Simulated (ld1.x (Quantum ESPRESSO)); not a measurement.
Logarithmic derivatives: Yb (Z = 70), PAW

```
Element                 : ytterbium (Yb)
Generator               : ld1.x (Quantum ESPRESSO) 7.5
Type                    : PAW
Functional              : BLYP
Relativity              : scalar-relativistic
Frozen core             : [Kr] 4d10
Valence charge          : 24
Reference configuration : 4f14 5s2 5p6 5d0 6s1.75 6p0.25
Partial waves           : 5s (bound): rcut 2.20, rcutus 2.40 bohr; 6s (bound): rcut 2.20, rcutus 2.40 bohr; 5p (bound): rcut 1.95, rcutus 2.30 bohr; 6p (bound): rcut 1.95, rcutus 2.30 bohr; 5d (bound, empty): rcut 2.55, rcutus 3.00 bohr; 5d channel at 0.3 Ry: rcut 2.55, rcutus 3.00 bohr; 4f (bound): rcut 0.80, rcutus 1.05 bohr; 4f channel at 1 Ry: rcut 0.80, rcutus 1.05 bohr
Local potential         : all-electron potential smoothed inside 2.95 bohr (lloc = -2)
Core correction         : Bessel-smoothed model core, default radius (core density twice the valence density)
Augmentation charge     : PSQ, radius 0.70 bohr
```

The phase is arctan(r·u′/u) with u = r·R(r), unwrapped; energies in Ry, scanned from -6 to 5 Ry. A pole is an energy at which the radial function vanishes at the test radius. The pseudo phase is shifted by a multiple of π to meet the all-electron one at the reference energy, and phase errors are pseudo minus all-electron; the curves can meet again beyond the range given. Levels narrower than the energy grid can be missing from the lists of poles.

Q: For each channel, where are the poles, and over which energies does the pseudopotential scatter like the atom?

A:

| channel | radius (bohr) | reference energy (Ry) | poles, all-electron | poles, pseudo | unbroken range about the reference energy with phases within 0.05 rad | phase error 1 Ry above the reference energy (rad) |
| --- | --- | --- | --- | --- | --- | --- |
| s | 3.26 | -0.30 | -4.04, 1.23 | -4.04, 1.22 | -4.0 to 3.5 | -0.000 |
| p | 3.26 | -0.09 | -1.99, 2.36 | -1.99, 2.37 | below 4.7 | +0.001 |
| d | 3.26 | -0.06 | 0.47, 4.44 | 0.47 | below 1.7 | +0.002 |
| f | 3.26 | -0.24 | -0.22, 2.89 | -0.22, 2.93 | below 4.1 | -0.000 |

Phases in the f channel:

```json
{"E (Ry)": "-6.00", "all-electron": "1.452", "pseudo": "1.452"}
{"E (Ry)": "-5.74", "all-electron": "1.449", "pseudo": "1.449"}
{"E (Ry)": "-5.48", "all-electron": "1.447", "pseudo": "1.447"}
{"E (Ry)": "-5.22", "all-electron": "1.444", "pseudo": "1.444"}
{"E (Ry)": "-4.96", "all-electron": "1.441", "pseudo": "1.441"}
{"E (Ry)": "-4.70", "all-electron": "1.438", "pseudo": "1.438"}
{"E (Ry)": "-4.44", "all-electron": "1.435", "pseudo": "1.435"}
{"E (Ry)": "-4.18", "all-electron": "1.431", "pseudo": "1.431"}
{"E (Ry)": "-3.92", "all-electron": "1.427", "pseudo": "1.427"}
{"E (Ry)": "-3.66", "all-electron": "1.423", "pseudo": "1.423"}
{"E (Ry)": "-3.40", "all-electron": "1.418", "pseudo": "1.418"}
{"E (Ry)": "-3.14", "all-electron": "1.413", "pseudo": "1.413"}
{"E (Ry)": "-2.88", "all-electron": "1.407", "pseudo": "1.407"}
{"E (Ry)": "-2.62", "all-electron": "1.401", "pseudo": "1.401"}
{"E (Ry)": "-2.36", "all-electron": "1.394", "pseudo": "1.394"}
{"E (Ry)": "-2.10", "all-electron": "1.386", "pseudo": "1.386"}
{"E (Ry)": "-1.84", "all-electron": "1.376", "pseudo": "1.377"}
{"E (Ry)": "-1.58", "all-electron": "1.366", "pseudo": "1.366"}
{"E (Ry)": "-1.32", "all-electron": "1.353", "pseudo": "1.353"}
{"E (Ry)": "-1.06", "all-electron": "1.337", "pseudo": "1.337"}
{"E (Ry)": "-0.80", "all-electron": "1.317", "pseudo": "1.317"}
{"E (Ry)": "-0.54", "all-electron": "1.286", "pseudo": "1.286"}
{"E (Ry)": "-0.28", "all-electron": "1.124", "pseudo": "1.123"}
{"E (Ry)": "-0.02", "all-electron": "-1.876", "pseudo": "-1.876"}
{"E (Ry)": "0.24", "all-electron": "-1.942", "pseudo": "-1.942"}
{"E (Ry)": "0.50", "all-electron": "-2.028", "pseudo": "-2.028"}
{"E (Ry)": "0.76", "all-electron": "-2.172", "pseudo": "-2.172"}
{"E (Ry)": "1.02", "all-electron": "-2.465", "pseudo": "-2.466"}
{"E (Ry)": "1.28", "all-electron": "-3.123", "pseudo": "-3.123"}
{"E (Ry)": "1.54", "all-electron": "-3.910", "pseudo": "-3.908"}
{"E (Ry)": "1.80", "all-electron": "-4.301", "pseudo": "-4.298"}
{"E (Ry)": "2.06", "all-electron": "-4.482", "pseudo": "-4.479"}
{"E (Ry)": "2.32", "all-electron": "-4.584", "pseudo": "-4.580"}
{"E (Ry)": "2.58", "all-electron": "-4.652", "pseudo": "-4.647"}
{"E (Ry)": "2.84", "all-electron": "-4.703", "pseudo": "-4.697"}
{"E (Ry)": "3.10", "all-electron": "-4.746", "pseudo": "-4.738"}
{"E (Ry)": "3.36", "all-electron": "-4.788", "pseudo": "-4.776"}
{"E (Ry)": "3.62", "all-electron": "-4.832", "pseudo": "-4.814"}
{"E (Ry)": "3.88", "all-electron": "-4.886", "pseudo": "-4.856"}
{"E (Ry)": "4.14", "all-electron": "-4.961", "pseudo": "-4.909"}
{"E (Ry)": "4.40", "all-electron": "-5.090", "pseudo": "-4.984"}
{"E (Ry)": "4.66", "all-electron": "-5.383", "pseudo": "-5.107"}
{"E (Ry)": "4.92", "all-electron": "-6.234", "pseudo": "-5.362"}
```

Run time: the run behind this took 4.2 s (wall time) on one thread (processor not recorded).
